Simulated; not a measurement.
Md2+, 99 electrons, occupied as [Rn] 5f13. All-electron calculation, scalar-relativistic Kohn-Sham, PBE, spin-unpolarised, spherical densities, finite nucleus; Fermi nuclear charge, rms radius 5.89 fm (estimated from 0.836 A^(1/3) + 0.57 fm). Program: a radial shooting solver on a logarithmic mesh with Libxc functionals.

Unscreened Slater integrals over Kohn-Sham orbitals (cm^-1).

integral    value
F0(5f,5f)  186950
F2(5f,5f)   91520
F4(5f,5f)   59461
F6(5f,5f)   43573
F0(5f,6p)  143570
F2(5f,6p)   61272
G2(5f,6p)   39222
G4(5f,6p)   28839
F0(5f,6s)  169800
G3(5f,6s)   51633
F0(5f,5d)  218560
F2(5f,5d)  104120
F4(5f,5d)   67435
G1(5f,5d)  124990
G3(5f,5d)   77349
G5(5f,5d)   55268
F0(6p,6p)  125720
F2(6p,6p)   68497
F0(6p,6s)  139230
G1(6p,6s)   83680
F0(6p,5d)  154800
F2(6p,5d)   49118
G1(6p,5d)   13494
G3(6p,5d)   12954
F0(6s,6s)  160570
F0(6s,5d)  189630
G2(6s,5d)   32268
F0(5d,5d)  270290
F2(5d,5d)  142740
F4(5d,5d)   97438

Derived for the open shells (J is the average intra-shell exchange parameter used in DFT+U). 5f: F4/F2 = 0.650, F6/F2 = 0.476, J = (286 F2 + 195 F4 + 250 F6)/6435 = 7562 cm^-1.

Timing: the run behind this took 0.15 s of wall time on one thread of Intel Xeon 6975P-C. The host was shared with other jobs.
